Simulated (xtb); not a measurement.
C₅H₄F₂O, SMILES C=C1OC=C(F)[C@H]1F. All values are semi-empirical tight-binding results from xtb (GFN2-xTB unless named), good for trends rather than for accurate numbers. The structure is a stationary point at GFN2-xTB. The structure was generated by enumeration; whether it is a known compound was not checked. One conformer was computed; it need not be the lowest.

Optimised geometry:

```xyz
12

C      2.3806     0.4794    -0.4462
C      1.0897     0.4565    -0.1598
O      0.2841     1.5727    -0.2366
C     -0.9825     1.2076     0.1026
C     -1.0821    -0.0856     0.4011
F     -2.1732    -0.7391     0.8064
C      0.2620    -0.7439     0.2602
F      0.2839    -1.7262    -0.7151
H      2.8598     1.3856    -0.7665
H      2.9705    -0.4144    -0.3799
H     -1.7227     1.9844     0.0935
H      0.6159    -1.2331     1.1768
```
Charge 0, spin multiplicity 1.

### Question
Estimate the properties. (Estimate from the structure and the level; the computed values follow.)

### Answer

- orbital gap: 3.89 eV
- dipole moment: 2.60 D
- zero-point energy: 49.3 kcal/mol
- G − E(el) at 298.15 K (modified RRHO): 29.7 kcal/mol
- static polarisability (D4 model): 62.6 bohr³
- solvation energy, GFN2-xTB/ALPB(water): -2.9 kcal/mol
- solvation energy, GFN2-xTB/ALPB(benzene): -5.1 kcal/mol

Computed IR lines (harmonic; lines under 4 % of the strongest left out, lines within 3 cm⁻¹ merged):
ν (cm⁻¹): 336 (w), 558 (w), 640 (w), 804 (w), 883 (w), 911 (w), 928 (w), 1022 (m), 1106 (m), 1141 (w), 1177 (vs), 1238 (s), 1276 (s), 1695 (w), 1736 (w), 2905 (w) (against the strongest line: vs over 80 %, s over 45 %, m over 15 %, w over 4 %, vw less)

Computed atomic charges and the Wiberg bond orders between heavy atoms:
charges (e) C1 -0.11, C2 0.12, O3 -0.22, C4 0.07, C5 0.12, F6 -0.20, C7 0.13, F8 -0.24, H9 0.08, H10 0.08, H11 0.09, H12 0.07. Bond orders C1–C2 1.87, C2–O3 1.02, O3–C4 1.07, C4–C5 1.75, C5–F6 0.98, C2–C7 0.97, C5–C7 0.98, C7–F8 0.92.
